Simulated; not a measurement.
One elementary step

Start structure (C$_{5}$H$_{12}$OZn, closed shell), relaxed at PBE0-D4/def2-TZVP:

| atom | x (Å) | y (Å) | z (Å) |
| --- | --- | --- | --- |
| Zn1 | -1.2327 | -0.9684 | -1.1298 |
| C2 | -0.9233 | -2.6819 | -0.2353 |
| C3 | -1.5960 | 0.5167 | -2.3538 |
| O4 | -0.5601 | 0.3797 | 0.7606 |
| C5 | 0.5536 | 0.7791 | 1.0226 |
| C6 | 0.8359 | 1.5021 | 2.3040 |
| C7 | 1.7103 | 0.5547 | 0.0927 |
| H8 | -1.4429 | -2.7080 | 0.7271 |
| H9 | -1.2639 | -3.5368 | -0.8247 |
| H10 | 0.1431 | -2.8274 | -0.0325 |
| H11 | -0.6723 | 1.0255 | -2.6489 |
| H12 | -2.2331 | 1.2607 | -1.8664 |
| H13 | -2.0965 | 0.1942 | -3.2703 |
| H14 | 1.7089 | 1.0711 | 2.8016 |
| H15 | -0.0312 | 1.4679 | 2.9604 |
| H16 | 1.0844 | 2.5442 | 2.0792 |
| H17 | 2.2111 | -0.3723 | 0.3916 |
| H18 | 1.3599 | 0.4400 | -0.9326 |
| H19 | 2.4449 | 1.3589 | 0.1544 |

The step: C₂H₆Zn ([CH3][Zn][CH3]) + C₃H₆O (CC(C)=O) → C₅H₁₂OZn ([CH3][Zn][O][C]([CH3])([CH3])[CH3]); bonds formed: Zn1–O4, C2–C5; bonds broken: Zn1–C2. Basis: def2-TZVPP and def2-QZVPP; cores frozen in the correlated methods. The 3s and 3p shells of Cu and Zn are frozen; filled d shells are correlated. Extrapolation: Hartree–Fock as exp(−7.88 √X), correlation as X^−2.97. Energies below are by CCSD(T) at an estimated basis limit (MP2 extrapolated from triple and quadruple zeta, plus CCSD(T) − MP2 in triple zeta).

(1) What are the electronic barrier and the energy of the step, from the start structure to the end structure? (An estimate is asked for; the value comes from the calculation.)

T1 diagnostic: at most 0.015.

## Answers

(1) The calculation gives: Barrier 25.31 kcal/mol; step energy -19.12 kcal/mol (downhill); reverse barrier, their difference, 44.43 kcal/mol. Barrier and step energy count from the start structure, the reverse barrier from the end structure.

The saddle point: One imaginary mode of 395i cm⁻¹.
```csv
pair,start (Å),saddle (Å),end (Å)
Zn1–O4,2.42,1.94,1.78
C2–C5,3.97,2.20,1.53
Zn1–C2,1.96,2.16,3.05
```

Zero-point energy (harmonic, PBE0-D4): ZPE is 97.14 kcal/mol at the start and 97.98 kcal/mol at the saddle, so the barrier goes from 25.31 to 26.14 kcal/mol.

Labels in which every atom is bracketed show which atoms are joined, not bond orders.

For scale, one of the runs: CCSD(T)/def2-TZVPP, 418 basis functions, launched by `dft run in.yaml --threads 5 --pin off --events-out ev --progress --plain --max-ram 66560MiB --backend cuda --devices 0, --max-vram 37GiB`. Time: 41 s of wall clock on 5 CPU threads of an AMD EPYC 7R13 and a share of one NVIDIA H100; the host was shared. Peak host memory: 0.97 GiB.
